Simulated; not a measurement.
Reaction (ligand exchange at the Si–S bond): `F[Si](F)(Cl)S[SiH2]Cl` + CH₃SH → `CS[Si](F)(F)Cl` + `S[SiH2]Cl`

Computed with an electronic-structure code on PBE0-D4/def2-TZVP structures; ΔE is electronic, products minus reactants. CCSD(T)/CBS adds triple-zeta CCSD(T) − MP2 to the extrapolated MP2 energy (def2 sets, frozen cores). This one scheme is used for every species. Functionals use def2-TZVPP. B3LYP here is the variant with VWN-RPA as its local correlation; programs differ in this. One conformer a species, not always the lowest.

`F[Si](F)(Cl)S[SiH2]Cl`:

Z-matrix (Å, degrees):
```
Si
F 1 1.579
Cl 1 2.015 2 108.1
F 1 1.575 2 107.9 3 -116.6
S 1 2.099 2 111.0 3 125.6
Si 5 2.141 1 100.0 2 -32.1
Cl 6 2.044 5 112.0 1 -59.8
H 6 1.475 5 111.1 1 61.0
H 6 1.477 5 103.8 1 -177.7
```

CH₃SH:

Cartesian coordinates in Å:
```
C -0.017 -0.425 -0.247
S -0.713 0.969 0.667
H 0.468 -0.098 -1.166
H -0.858 -1.067 -0.507
H 0.680 -0.996 0.365
H 0.441 1.616 0.887
```

`CS[Si](F)(F)Cl`:

Cartesian coordinates in Å:
```
C -0.973 0.444 -1.136
S -0.516 1.107 0.500
Si 0.861 -0.357 1.052
F 0.216 -1.801 1.075
F 2.052 -0.471 0.017
Cl 1.602 0.072 2.878
H -1.426 -0.541 -1.045
H -1.706 1.138 -1.544
H -0.109 0.409 -1.797
```

`S[SiH2]Cl`:

```xyz
6

S     0.878   -0.824   -1.207
Si    0.072    0.321    0.385
Cl   -1.138   -0.778    1.628
H    -0.298   -0.951   -1.845
H    -0.752    1.439   -0.124
H     1.237    0.793    1.162
```

```
          level  ΔE (kJ/mol)
         PBE-D4         -1.6
        PBE0-D4         -0.6
       B3LYP-D4          0.4
        ωB97X-V         -1.4
            PBE         -6.3
           PBE0         -5.1
CCSD/def2-TZVPP         -2.6
  MP2/CBS(def2)          0.5
```

(1) What does CCSD(T)/CBS give? (Estimate.)

Largest T1 diagnostic among the species: 0.011.

Results:

(1) The program gave: -1.1 kJ/mol. The listed levels differ from it by -0.5, 0.5, 1.5, -0.3, -5.2, -4.0, -1.5, 1.6 kJ/mol.

The D4 term adds +7.7 kJ/mol with B3LYP and +4.5 kJ/mol with PBE0; it sums over pairs of atoms, weighted by their polarisabilities, and B3LYP, whose exchange is more repulsive, gets the larger term. In def2-TZVPP, CCSD(T) changes the Hartree–Fock value by +3.7 kJ/mol (the triples alone add +0.7 kJ/mol) and MP2 changes it by +5.3 kJ/mol.

CCSD(T)/CBS has its own doubt, a few kJ/mol and more with outer-core shells, so smaller differences from it don't rank the levels.

Wall-clock times of runs on species here (6 to 9 atoms): PBE-D4/def2-TZVPP single point (4 runs), 0.4 to 6.5 s each on 2 to 4 threads, plus one NVIDIA H100 GPU for one of the runs; B3LYP-D4/def2-TZVPP single point (4 runs), 0.5 to 6.5 s each on 2 to 4 threads, plus one NVIDIA H100 GPU for one of the runs; CCSD(T)/def2-TZVPP single point (4 runs), 1.4 s to 4.4 min each on 2 to 4 threads, plus one NVIDIA H100 GPU for one of the runs; PBE0-D4/def2-TZVP vibrational analysis (3 runs), 7.5 s to 2.7 min each on 2 to 4 threads. They ran on various AMD EPYC, Arm Neoverse and Intel Xeon processors (where recorded). Some hosts and some GPUs were shared with other jobs. The program was a development build.
